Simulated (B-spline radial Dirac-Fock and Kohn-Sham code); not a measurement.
# Diagram lines of Fm¹⁶⁺

System: Fm¹⁶⁺, configuration [Xe] 4f14 5d10 5f4 6s2.

Input of the calculation (task.json; shells as n, l, electrons):

```json
{"items": [{
  "Z": 100,
  "q": 16,
  "cfg": [[1, 0, 2], [2, 0, 2], [2, 1, 6], [3, 0, 2], [3, 1, 6], [3, 2, 10], [4, 0, 2], [4, 1, 6], [4, 2, 10], [4, 3, 14], [5, 0, 2], [5, 1, 6], [5, 2, 10], [5, 3, 4], [6, 0, 2]],
  "A": 257,
  "rrms": 5.8852,
  "do": ["binding"]
}]}
```

Launch: `python xray_run.py task.json out`

Level of theory: Dirac-Fock ΔSCF + Breit + QED; a B-spline atomic structure program. A line energy is the difference of two single-hole energies; the list is a selection of electric-dipole transitions between resolved j subshells. Correlation energy is missing from these numbers.

```tsv
line	energy (keV)	wavelength (Å)
Kβ2' (K-N3)	140.540	0.088220
Kβ2'' (K-N2)	140.164	0.088457
Kβ1 (K-M3)	136.504	0.090828
Kβ3 (K-M2)	135.133	0.091749
Kα1 (K-L3)	121.053	0.10242
Kα2 (K-L2)	115.278	0.10755
Lγ4 (L1-O3)	27.328	0.45369
Lγ6 (L2-O4)	26.514	0.46761
Lγ3 (L1-N3)	26.205	0.47313
Lγ2 (L1-N2)	25.829	0.48001
Lγ1 (L2-N4)	25.574	0.48481
Lγ5 (L2-N1)	24.686	0.50225
Lβ3 (L1-M3)	22.169	0.55927
Lβ1 (L2-M4)	21.886	0.56651
Lβ4 (L1-M2)	20.799	0.59611
Lβ5 (L3-O5)	20.756	0.59735
Lβ7 (L3-O1)	20.424	0.60704
Lβ2 (L3-N5)	19.866	0.62409
Lβ15 (L3-N4)	19.800	0.62620
Lη (L2-M1)	19.425	0.63827
```
